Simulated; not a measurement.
Polarisabilities and homonuclear dispersion coefficients (atomic units). Method: non-relativistic Kohn-Sham, LDA (Slater exchange, Perdew-Wang correlation), spin-polarised, spherical densities, point nucleus; open shells are filled with parallel spins first (spin-orbit coupling, left out, can overturn this in heavy ions); computed with a radial shooting solver on a logarithmic mesh with Libxc functionals. Response by self-consistent Sternheimer equations with the Hartree and adiabatic LDA kernel. For heavy and open-shell atoms this level of theory can miss by tens of per cent. "Uncoupled" leaves out the induced potential. Quadrupole and octupole values are given only where no p, d or f shell is open. The Sternheimer factor gamma scales a distant field gradient at the nucleus by 1 - gamma.

| species | configuration | alpha1 (bohr^3) | alpha1, uncoupled | alpha2 (bohr^5) | alpha3 (bohr^7) | C6 | C8 | Sternheimer gamma | recommended alpha1 |
|---|---|---|---|---|---|---|---|---|---|
| N | [He] 2s2 2p3 | 8.192 | 10.18 | - | - | 28.01 | - | - | 7.4 +/- 0.2 |
| Ni | [Ar] 3d8 4s2 | 46.26 | 83.77 | - | - | 366.9 | - | - | 49 +/- 3 |
| Yb+ | [Xe] 4f14 6s1 | 76.57 | 103.7 | 1542 | 12890 | 620.5 | 46280 | -1.31 | - |
| K | [Ar] 4s1 | 259.9 | 301.9 | 5813 | 184200 | 3308 | 432100 | -7.07 | 289.7 +/- 0.3 |
| V2+ | [Ar] 3d3 | 4.885 | 6.016 | - | - | 14.74 | - | - | - |
| No2+ | [Rn] 5f14 | 7.883 | 16.29 | 23.47 | 181.4 | 59.81 | 962.2 | -130 | - |

Recommended values: Schwerdtfeger and Nagle, table of static dipole polarisabilities (2023 update), measured or computed.

Beside tabulated values, note that relativity, absent from the non-relativistic runs, is large for the heavy elements.

Cost: 6 timed runs behind this took 0.21 to 1.9 s of wall time each (median 0.62 s), on one thread (processor not recorded).
